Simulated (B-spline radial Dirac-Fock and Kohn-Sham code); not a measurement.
Core and valence levels of Ra⁴³⁺

System: Ra⁴³⁺, [Kr] 4d9; nuclear rms radius 5.7211 fm (A = 226).

These are calculated numbers from a radial finite-basis atomic code; the model is ΔSCF Dirac-Fock with Breit, self-energy and vacuum polarisation, finite nucleus, configuration average. Correlation and solid-state effects are left out. Energies are counted from the vacuum level. Subshells whose hole state is unreliable or did not converge are left out.

All terms are in eV, carry their sign (relaxation lowers the binding energy) and add up to the binding energy; ⟨r⟩ is the mean radius of the orbital in the initial state.

| subshell | −ε (Koopmans) | relaxation | Gaunt | retardation | QED | binding energy | ⟨r⟩ (bohr) |
| --- | --- | --- | --- | --- | --- | --- | --- |
| K (1s) | 106567.7 | -71.51 | -456.39 | 43.88 | -218.76 | 105864.9 | 0.015 |
| L1 (2s) | 21315.5 | -31.69 | -55.37 | 4.34 | -35.16 | 21197.6 | 0.060 |
| L2 (2p1/2) | 20564.9 | -37.07 | -92.98 | 9.33 | -2.04 | 20442.1 | 0.049 |
| L3 (2p3/2) | 17486.7 | -31.94 | -60.81 | 14.02 | -4.36 | 17403.6 | 0.059 |
| M1 (3s) | 6782.8 | -9.70 | -11.53 | 0.91 | -8.41 | 6754.0 | 0.156 |
| M2 (3p1/2) | 6447.2 | -10.80 | -19.01 | 1.62 | -0.73 | 6418.2 | 0.147 |
| M3 (3p3/2) | 5726.4 | -9.05 | -12.26 | 2.92 | -1.18 | 5706.8 | 0.164 |
| M4 (3d3/2) | 5196.3 | -11.39 | -8.58 | 0.78 | 0.59 | 5177.7 | 0.142 |
| N1 (4s) | 2935.6 | -1.70 | -3.52 | 0.34 | -2.57 | 2928.2 | 0.322 |
| N2 (4p1/2) | 2782.9 | -1.83 | -5.62 | 0.53 | -0.21 | 2775.8 | 0.319 |
| N3 (4p3/2) | 2562.2 | -1.50 | -3.59 | 0.94 | -0.36 | 2557.7 | 0.345 |
| N4,5 (4d) | 2294.7 | -1.62 | -1.96 | 0.31 | 0.10 | 2291.5 | 0.342 |

For the deepest level, K (1s), the Breit terms make up -0.390 % of the binding energy, QED -0.207 % and orbital relaxation -0.068 %.

Going to the tabulated ground configuration of the next ion removes an electron from N4,5 (4d), computed at 2291.5 eV. NIST lists 2271 ± 4 eV as the ionisation energy of this species (theoretical), -20.51 eV from the computed value. Where a p, d or f shell is open in either ion the computed value averages over both j values and all terms, while the table refers to the lowest levels; that difference holds spin-orbit splitting (largest in heavy or highly charged ions), term energies where several electrons share open shells, and correlation, and it can reach 10 % or more.
